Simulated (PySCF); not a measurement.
Dipole response of Fm(92+) (fermium, charge +92)

[He] 2s2 2p4, high-spin 3P determinant. Calculation: PySCF 2.14, in an even-tempered Gaussian basis (17 s from 84 bohr⁻², ratio 2.2; 10 p from 110 bohr⁻², ratio 2.2; 5 d from 410 bohr⁻², ratio 2.4; 5 f from 620 bohr⁻², ratio 2.4; 4 g from 930 bohr⁻², ratio 2.4); no relativity, point nucleus. Coupled (time-dependent) response in atomic units; α is the mean over directions.

```csv
method,mean α (bohr³),"α xx, yy, zz",C₆ (like pair),S(−4)
UHF,8.502e-05,"0.0001231, 8.788e-06, 0.0001231",1.500e-07,2.824e-07
PBE0,8.399e-05,"0.0001216, 8.805e-06, 0.0001216",1.460e-07,2.888e-07
```

S(−4) is the Cauchy moment in α(ω) = α(0) + S(−4) ω² + …

Spin-orbit coupling is absent.

α(iu) at UHF:

```json
{"u (hartree)": "0", "α(iu) (bohr³)": "8.501e-05"}
{"u (hartree)": "3.00", "α(iu) (bohr³)": "8.255e-05"}
{"u (hartree)": "6.00", "α(iu) (bohr³)": "7.604e-05"}
{"u (hartree)": "12.0", "α(iu) (bohr³)": "5.845e-05"}
{"u (hartree)": "18.0", "α(iu) (bohr³)": "4.332e-05"}
{"u (hartree)": "24.0", "α(iu) (bohr³)": "3.294e-05"}
{"u (hartree)": "30.0", "α(iu) (bohr³)": "2.615e-05"}
{"u (hartree)": "45.0", "α(iu) (bohr³)": "1.745e-05"}
{"u (hartree)": "60.0", "α(iu) (bohr³)": "1.375e-05"}
{"u (hartree)": "90.0", "α(iu) (bohr³)": "1.081e-05"}
{"u (hartree)": "150", "α(iu) (bohr³)": "9.075e-06"}
```

A single London oscillator, α(iu) = α/(1 + u²/ω²), gives C₆ = (3/4) ω α². Matching the computed C₆ needs ω = 4 × 1.500e-07 / (3 × 8.502e-05²) = 27.7 hartree.

For an ion, C₆ is the dispersion term alone; charge-induced terms of lower order in 1/R come first.

The components differ because the open shell of this determinant is not spherical; for a pure term their mean is the scalar polarisability.

A non-relativistic calculation at this Z misses sizeable relativistic shifts. Spin-orbit coupling is strong in this species (close to jj coupling), so the high-spin LS determinant is a model state, not a physical level.
